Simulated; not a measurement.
All-electron atom: the radon ion Rn4+ in [Hg] 6p2 (the NIST ground configuration).

Calculated with a radial shooting solver on a logarithmic mesh with Libxc functionals: Dirac Kohn-Sham, exchange-only PBE, spin-unpolarised, spherical densities, finite nucleus; open shells are shared between the two j in proportion to 2j + 1; Fermi nuclear charge, rms radius 5.6915 fm.

Energy parts (Ry):
| part | energy |
|---|---|
| total | -47206.1752 |
| kinetic | 55931.3188 |
| electron-nucleus | -120018.2109 |
| Hartree | 17716.0520 |
| exchange | -835.3351 |

Orbitals (lengths in bohr, moments of r in powers of bohr):
| orbital | occ. | eigenvalue (Ry) | <r^4> |
|---|---|---|---|
| 1s1/2 | 2 | -7232.259 | 2.787e-07 |
| 2s1/2 | 2 | -1318.373 | 0.00003909 |
| 2p1/2 | 2 | -1269.292 | 0.00002275 |
| 2p3/2 | 4 | -1067.127 | 0.00003891 |
| 3s1/2 | 2 | -325.6227 | 0.001400 |
| 3p1/2 | 2 | -303.1899 | 0.001201 |
| 3p3/2 | 4 | -257.4671 | 0.001780 |
| 3d3/2 | 4 | -220.7846 | 0.001149 |
| 3d5/2 | 6 | -211.2098 | 0.001290 |
| 4s1/2 | 2 | -79.96446 | 0.02968 |
| 4p1/2 | 2 | -70.04674 | 0.03081 |
| 4p3/2 | 4 | -58.55189 | 0.04453 |
| 4d3/2 | 4 | -42.43670 | 0.04926 |
| 4d5/2 | 6 | -40.29471 | 0.05479 |
| 4f5/2 | 6 | -19.25742 | 0.07004 |
| 4f7/2 | 8 | -18.73967 | 0.07399 |
| 5s1/2 | 2 | -17.84042 | 0.6223 |
| 5p1/2 | 2 | -14.23950 | 0.7920 |
| 5p3/2 | 4 | -11.82962 | 1.174 |
| 5d3/2 | 4 | -6.64456 | 2.453 |
| 5d5/2 | 6 | -6.31443 | 2.777 |
| 5f5/2 | 0 | -1.74635 | 55.13 |
| 5f7/2 | 0 | -1.72877 | 58.15 |
| 6s1/2 | 2 | -4.44926 | 16.62 |
| 6p1/2 | 0.666667 | -3.48985 | 26.93 |
| 6p3/2 | 1.33333 | -3.10783 | 39.09 |
| 7s1/2 | 0 | -1.85970 | 269.4 |

The highest occupied level is 6p3/2 at -42.284 eV. For comparison, the ionisation energy in NIST's Atomic Spectra Database is 53 eV (theoretical). In exact Kohn-Sham theory the highest level is minus the ionisation energy, but local and semilocal functionals leave it too shallow, through self-interaction and a potential that decays too fast; potentials with the right tail come closer. The electron density at the nucleus is 3.76e+06 e/bohr^3. Summed over all electrons, <r^2> = 42.51 bohr^2, which gives a Langevin (diamagnetic) susceptibility term of -33.7 x 10^-6 cm^3/mol.

Beside tabulated values, note that spin-unpolarised runs miss the spin-polarisation part of the exchange energy of open shells.

Timing: the run behind this needed 0.17 s on one thread of AMD EPYC 7R43. The host was shared, so the time is rough.
